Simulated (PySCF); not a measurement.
## Bond energies at r²SCAN/def2-SVP beside a composite method

PySCF, lowest determinants of a PBE0 search. The composite is CCSD(T) extrapolated to the basis-set limit from two correlation-consistent sets, with core-valence (CV) and scalar-relativistic (SR) terms as its label shows; it has no spin–orbit coupling and nothing beyond (T).

```json
{"species": "NaB", "state (unpaired electrons)": "triplet (σ ↑, π ↑)", "De r²SCAN (eV)": "1.15", "De composite (eV)": "0.78", "composite": "CCSD(T)/CBS(DT)+CV+SR", "dissociates to": "Na + B"}
{"species": "GaS", "state (unpaired electrons)": "doublet (σ ↑)", "De r²SCAN (eV)": "3.90", "De composite (eV)": "3.61", "composite": "CCSD(T)/CBS(DT)", "dissociates to": "Ga + S"}
{"species": "ZnI", "state (unpaired electrons)": "doublet (σ ↑)", "De r²SCAN (eV)": "1.79", "De composite (eV)": "1.22", "composite": "CCSD(T)/CBS(DT)", "dissociates to": "Zn + I"}
{"species": "Ca2", "state (unpaired electrons)": "singlet (closed shell)", "De r²SCAN (eV)": "0.28", "De composite (eV)": "0.11", "composite": "CCSD(T)/CBS(DT)", "dissociates to": "Ca + Ca"}
{"species": "CsK", "state (unpaired electrons)": "singlet (closed shell)", "De r²SCAN (eV)": "0.34", "De composite (eV)": "0.50", "composite": "CCSD(T)/CBS(DT)", "dissociates to": "Cs + K"}
{"species": "AtF", "state (unpaired electrons)": "singlet (closed shell)", "De r²SCAN (eV)": "2.65", "De composite (eV)": "2.92", "composite": "CCSD(T)/CBS(TQ)+CV", "dissociates to": "At + F"}
{"species": "CsF", "state (unpaired electrons)": "singlet (closed shell)", "De r²SCAN (eV)": "4.79", "De composite (eV)": "5.28", "composite": "CCSD(T)/CBS(DT)+CV", "dissociates to": "Cs + F"}
{"species": "RbNa", "state (unpaired electrons)": "singlet (closed shell)", "De r²SCAN (eV)": "0.49", "De composite (eV)": "0.62", "composite": "CCSD(T)/CBS(DT)", "dissociates to": "Rb + Na"}
```

Q: Does r²SCAN bind more or less than the composite, by how much on average, and where is the difference largest?

A: r²SCAN/def2-SVP binds more on average, method and basis taken together: the mean signed difference is +0.04 eV and the mean absolute one 0.31 eV; it is largest for ZnI (+0.57 eV).

The molecules are drawn from runs that passed checks on state, spin purity and fit, so the hardest cases are missing and the errors look smaller than over all diatomics.

Correlated steps freeze the inner cores (2 to 28 orbitals); shallow outer-core shells are correlated. Closed-shell solutions of metal pairs were not tested for spin polarisation, which can lower them a little. Weak bonds: Ca2, CsK, RbNa. Basis-set superposition, not corrected here, can be much of De in a small basis, most of all at correlated wavefunction levels. Functionals without a dispersion term scatter widely for such bonds, and LDA overbinds them. These are scalar-relativistic numbers at best; spin–orbit coupling would shift them, the dissociation energy most. Where the molecule has an RHF reference, its open-shell atoms are computed with UHF. States were picked by a PBE0 search and need not be the measured ground states.
